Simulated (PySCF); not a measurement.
C5H10O2Si: full NMR table

```
Formula                               : C5H10O2Si
SMILES                                : C=C[C@]1(O)C[Si@@H](O)C1
InChI                                 : InChI=1S/C5H10O2Si/c1-2-5(6)3-8(7)4-5/h2,6-8H,1,3-4H2/t5-,8+
Point group of the computed structure : C1
Degrees of unsaturation               : 2
Carbon signals                        : 4
Proton signals                        : 8
```

Structure with atom numbers: `[CH2:1]=[CH:2][C@:3]1([OH:4])[CH2:5][Si@@H:6]([OH:7])[CH2:8]1`. Each H is labelled by its parent atom. Ha(C1) is cis to C3; Ha(C5), Ha(C8) are cis to O7 on the ring; Hb(C1) is trans to C3; Hb(C5), Hb(C8) are trans to O7 on the ring.

How the numbers were obtained: PBE0/pcSseg-1 with gauge-including orbitals, structure optimised with GFN2-xTB, in PySCF (non-relativistic, in vacuum, one computed conformer, rapidly exchanging positions averaged).

Shifts are taken against calculated references (same method and geometry level): ¹H (σref 31.72), ¹³C (σref 186.93), ²⁹Si (σref 349.16) vs TMS; ¹⁷O (σref 336.08) vs H2O.

| carbon | δC, type | δH (multiplicity) | HMBC from (2–3 bonds) | span of the C tensor (ppm) |
| --- | --- | --- | --- | --- |
| C1 | 112.7, CH2 | Hb(C1) 5.20 (m); Ha(C1) 5.37 (m) | H(C2) | 211 |
| C2 | 157.4, CH | 6.34 (m) | Ha(C1), Hb(C1), Hb(C5)/Hb(C8), Ha(C5)/Ha(C8) | 227 |
| C3 | 76.8, C | – | H(C2), Ha(C1), H(Si6), Hb(C1), Hb(C5)/Hb(C8), Ha(C5)/Ha(C8) | 48 |
| C5/C8 | 40.9, CH2 | Hb(C5) 1.71 (m); Ha(C5) 1.48 (m) | H(C2), H(Si6), Hb(C5)/Hb(C8), Ha(C5)/Ha(C8) | 56 |

Other nuclei:
| atoms | nucleus | environment | δ (ppm) | σ (ppm) |
| --- | --- | --- | --- | --- |
| H(Si6) | ¹H | hydrogen on a silicon bonded to 2 C, O, in a 4-membered ring | 5.28 | 26.43 |
| H(O7) | ¹H | hydrogen on an oxygen bonded to Si | 2.02 | 29.70 |
| H(O4) | ¹H | hydrogen on an alcohol oxygen | 0.68 | 31.03 |
| Si6 | ²⁹Si | silicon bonded to 2 C, O, H, in a 4-membered ring | -4.1 | 353.3 |
| O4 | ¹⁷O | alcohol oxygen | 83.6 | 252.4 |
| O7 | ¹⁷O | oxygen bonded to Si, H | 39.3 | 296.8 |

Carbon types of the structure: 1 × C, 1 × CH, 3 × CH2, leaving 3 H on heteroatoms. δC 157.4: alkene CH; as expected for a trigonal carbon in a double bond. δC 112.7: terminal =CH2 carbon; an sp2 carbon of a C=C bond. δC 76.8: allylic fully substituted sp3 carbon bonded to O; deshielded by the electronegative neighbour. δH 2.02: hydrogen on an oxygen bonded to Si; exchangeable; this is the value without hydrogen bonding to other molecules. δH 0.68: hydrogen on an alcohol oxygen; exchangeable, gas-phase position.

Exchangeable OH/NH protons stand at their gas-phase positions; hydrogen bonding in a real sample shifts them, mostly to higher δ. Shifts are as computed. Against solution values, carbons near 30 ppm lie about +3 ppm off and those near 130 ppm about +5 ppm. Of 1211 compounds with measured shifts, 218 miss one by over three times the rms of a fit or turn the order of signals round; such compounds aren't used in these exercises. Experimental scales use liquid or dissolved standards, which lie at an offset from isolated H2O (liquid H2O: subtract about 36 ppm). Multiplicities follow the n + 1 count of equivalent neighbours, as no J values were calculated; m marks all less simple cases, F and P coupling included.

Cost: the PBE0/pcSseg-1 NMR shielding run behind this (18 atoms in its input) took 2 min of wall time on one thread of Intel Xeon at 2.5 GHz, with a peak memory of 0.86 GiB. The host was shared with other jobs, which can slow a run.
